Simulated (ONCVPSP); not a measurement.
Varying the ONCV potential for francium

Base potential:

Fr (Z = 87), optimised norm-conserving Vanderbilt (ONCV), made with ONCVPSP 4.0.1 (PBE, scalar-relativistic). Core [Xe] 4f14 5d10, reference 6s2 6p6 7s1. Waves: 6s+7s: rc 3.20 bohr, ncon 4, nbas 7, qcut 4.4 1/bohr, 2 projectors; 6p: rc 3.40 bohr, ncon 4, nbas 9, qcut 4.9 1/bohr, 2 projectors, debl 0.6 Ha; d scattering state at 0.45 Ha: rc 3.55 bohr, ncon 3, nbas 7, qcut 2.6 1/bohr, 2 projectors, debl 1.8 Ha; f scattering state at 0.37 Ha: rc 2.70 bohr, ncon 4, nbas 8, qcut 4.3 1/bohr, 1 projector. Local part: polynomial inside 2.60 bohr (lpopt 4, dvloc0 2 Ha). Core correction: none.

In the d channel the program set the typed energies aside and used 0.050, 1.850 Ha.

All-electron outer shells of the reference configuration (PBE, scalar-relativistic, ld1.x):

| shell | level (eV) | outermost node (bohr) | outermost maximum (bohr) |
| --- | --- | --- | --- |
| 6s | -28.45 | 0.88 | 1.58 |
| 6p | -12.21 | 1.01 | 1.93 |
| 7s | -2.17 | 2.12 | 4.58 |

Cutoffs, loose and tight: the cutoffs (Ha) at which the residual kinetic energy of the hardest occupied pseudo-wave falls to 1 and 0.1 mHa per electron. They do not see the model core or the augmentation charge, which bear on the density cutoff. Test errors are all-electron minus pseudo excitation energies from the reference, over the configurations 6s2 6p6 7s0; 6s2 6p6 7s0.5; 6s2 6p6 7s0 7p1; 6s2 6p5 7s1. A dash means not determined; rows that change the core or the reference have their own tests.

3 further variants are left out, since the program set their typed debl aside.

For the base: The cutoffs count occupied waves only; projector 1 of the f channel, the hardest unoccupied one, needs 23 Ha at the loose tolerance.

```tsv
change	outcome	cutoff, loose	cutoff, tight	bound ghosts	GHOST(+) flags above zero	largest test error (meV)
base	generated, projector energies reset by the program	5.0 Ha	6.5 Ha	none	none	-32
p: debl 0.5	generated, projector energies reset by the program	5.0 Ha	6.5 Ha	none	none	-32
p: debl 0.75	generated, projector energies reset by the program	5.0 Ha	6.5 Ha	none	none	-32
p: debl 1.1	generated, projector energies reset by the program	5.0 Ha	6.5 Ha	none	none	-32
p: debl 1.7	generated, projector energies reset by the program	5.0 Ha	6.5 Ha	none	none	-32
p: debl 2.45	generated, projector energies reset by the program	5.0 Ha	6.5 Ha	none	none	-31
p: debl 3.6	generated, projector energies reset by the program	5.0 Ha	6.5 Ha	none	none	-28
```

Q: What comes out with this change to the base: p: debl 5.4?

A: outcome: generated, projector energies reset by the program; cutoff, loose: 5.0 Ha; cutoff, tight: 6.5 Ha; bound ghosts: none; GHOST(+) flags above zero: p; largest test error (meV): -152.

Reading the sweep of the debl of the p channel (base included, trends over the rows without a ghost): The loose cutoff stays near 5.0 Ha. The median size of the test errors (rows with all tests solved) rises from 0.3 meV at 0.5 to 56.8 meV at 5.4 Ha.

Cost: 8 timed runs behind this needed 8.6 to 9 s of wall time each (median 8.7 s), on one thread (processor not recorded).
